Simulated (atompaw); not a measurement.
**Ti (Z = 22) PAW (atompaw): all-electron and pseudo phase curves**

Ti, PAW, made with atompaw 4.2.0.5 (PBE, scalar-relativistic). Core [Ne], reference 3s2 3p6 3d2 4s2 4p0. Waves: 3s (bound): rc 1.20 bohr; 4s (bound): rc 2.55 bohr; 3p (bound): rc 1.70 bohr; 4p (bound, empty): rc 2.10 bohr; 3d (bound): rc 2.55 bohr; 3d channel at 0.45 Ry: rc 2.55 bohr. Local part: ultrasoft scheme with l = 3 at 0 Ry, radius 2.25 bohr. Core correction: smooth core density matched at 2.00 bohr. Augmentation charge: sinc compensation charge, radius 2.15 bohr; PAW radius 2.55 bohr; waves and projectors: custom polynom2 7 10 vanderbiltortho.

The phase is arctan(r·u′/u) with u = r·R(r), unwrapped; energies in Ry, scanned from -7 to 5 Ry. A pole is an energy at which the radial function vanishes at the test radius. The pseudo phase is shifted by a multiple of π to meet the all-electron one at the reference energy, and phase errors are pseudo minus all-electron; the curves can meet again beyond the range given. Levels narrower than the energy grid can be missing from the lists of poles.

```csv
channel,radius (bohr),reference energy (Ry),"poles, all-electron","poles, pseudo",unbroken range about the reference energy with phases within 0.05 rad,phase error 1 Ry above the reference energy (rad)
s,2.56,-0.33,"-4.57, 2.54","-4.57, 2.24",below 3.0,-0.015
p,2.56,-0.11,"-2.79, 3.46","-2.79, 3.58",the whole range,+0.006
d,2.56,-0.31,"-0.01, 4.83",-0.01,below 1.6,+0.000
```

Phases in the d channel:

| E (Ry) | all-electron | pseudo |
| --- | --- | --- |
| -7.00 | 1.424 | 1.428 |
| -6.52 | 1.419 | 1.423 |
| -6.04 | 1.413 | 1.417 |
| -5.56 | 1.406 | 1.411 |
| -5.08 | 1.398 | 1.403 |
| -4.60 | 1.390 | 1.394 |
| -4.12 | 1.379 | 1.384 |
| -3.64 | 1.367 | 1.372 |
| -3.16 | 1.351 | 1.356 |
| -2.68 | 1.332 | 1.336 |
| -2.20 | 1.305 | 1.309 |
| -1.72 | 1.265 | 1.269 |
| -1.24 | 1.191 | 1.195 |
| -0.76 | 0.973 | 0.976 |
| -0.28 | -1.079 | -1.079 |
| 0.20 | -1.698 | -1.698 |
| 0.68 | -1.865 | -1.865 |
| 1.16 | -2.047 | -2.040 |
| 1.64 | -2.427 | -2.365 |
| 2.12 | -3.389 | -3.114 |
| 2.60 | -4.155 | -3.923 |
| 3.08 | -4.430 | -4.277 |
| 3.56 | -4.557 | -4.435 |
| 4.04 | -4.632 | -4.522 |
| 4.52 | -4.684 | -4.578 |
| 5.00 | -4.727 | -4.617 |

The atompaw run behind this took 5.6 s (wall time) on one thread (processor not recorded).
